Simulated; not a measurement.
Results at the PBE0-D4/def2-TZVP geometry: HOMO energy (B3LYP/def2-TZVPP) -6.28 eV; HOMO–LUMO gap (ωB97M-V/def2-TZVPP) 9.38 eV; size of the dipole moment (PBE/def2-TZVPP) 1.18 D.

Each molecule was computed in one conformer, which needn't be the lowest.

**Question.** Which molecule gave them?
A. `N[CH2][SbH][CH]=O`
B. `[OH][AlH][CH2][SeH]`
C. `O[Si]1(CS)[NH][AlH]1`
D. `[CH3][Sb]1[NH]C[O]1`

**Answer.** A. The others give `[CH3][Sb]1[NH]C[O]1`: -6.20, 8.75, 1.69; `O[Si]1(CS)[NH][AlH]1`: -6.18, 8.85, 1.71; `[OH][AlH][CH2][SeH]`: -6.64, 10.26, 0.76.

B3LYP here is the variant with VWN-RPA as its local correlation; programs differ in this.

Wall time of a run on species here: PBE0-D4/def2-TZVP vibrational analysis, 2 min. It ran on 4 threads (processor not recorded). Development build of the program.
